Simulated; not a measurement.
Cost and result up the ladder for trans-Mn(H2O)2(malonaldehydate)2 (C₆H₁₀MnO₆) (23 atoms). Total charge 0; sextet. Geometry: r2SCAN-D4/def2-SVP.

```xyz
23

C     2.105   -1.599    1.471
C     2.411   -0.661    2.464
C     1.800    0.608    2.570
C    -2.107    2.125   -1.124
C    -2.476    1.238   -2.160
C    -1.921   -0.036   -2.336
Mn   -0.034    0.295    0.156
O    -1.449   -1.273    1.011
O     1.549    0.380   -1.480
O     1.257   -1.475    0.531
O     0.913    1.090    1.821
O    -1.253    1.928   -0.223
O    -1.026   -0.591   -1.623
H    -0.745   -1.931    1.149
H    -1.807   -1.518    0.141
H     0.962    0.014   -2.164
H     2.018   -0.408   -1.154
H     2.668   -2.559    1.509
H     3.171   -0.926    3.204
H     2.145    1.252    3.411
H    -2.633    3.107   -1.107
H    -3.241    1.567   -2.867
H    -2.308   -0.627   -3.197
```

The program on 2 threads of AMD EPYC 7R13 on a shared host and a share (18 GiB) of an NVIDIA H100 80GB HBM3. Times are rough, and most runs start from the orbitals of an earlier one. PBE0-D4/def2-TZVP serves as the yardstick here, not as an exact answer. Differences are given only for rows in sets of like size (and for xTB, whose basis is part of the method), since another set adds its own error. Binding counts from free atoms at the same level (C triplet, Mn sextet, O triplet, H doublet; other spins of the atoms weren't run), without zero-point energy or a counterpoise term.

Correlated methods freeze 17 core orbitals; core or outer-core shells of Mn are correlated, in sets that lack core-valence functions. Single mean-field runs in def2-TZVP are fitted with def2-universal-jkfit. No other spin state of charge 0 was run. Another isomer (sextet) lies 0.28 eV lower at PBE0-D4/def2-TZVP; other spin states weren't run for this one.

Run but left out: HF/STO-3G (⟨S²⟩ 9.09, where a pure state has 8.75).

Correlated methods converge slowly with the basis.

| level | functions | wall time | binding energy per atom (eV) | difference from PBE0-D4/def2-TZVP (eV) |
| --- | --- | --- | --- | --- |
| PBE-D4/def2-TZVP (with forces) | 477 | 8.6 s | 4.60 | 0.16 |
| PBE-D4/def2-SVP | 249 | 9 s | 4.68 | – |
| MP2/def2-TZVP | 477 | 9.5 s | 4.39 | -0.05 |
| PBE0-D4/def2-SVP | 249 | 11 s | 4.52 | – |
| PBE0-D4/def2-TZVP | 477 | 11 s | 4.44 | 0.00 |
| r2SCAN-D4/def2-TZVP | 477 | 13 s | 4.47 | 0.03 |
| B97M-V/def2-TZVP | 477 | 15 s | 4.42 | -0.02 |
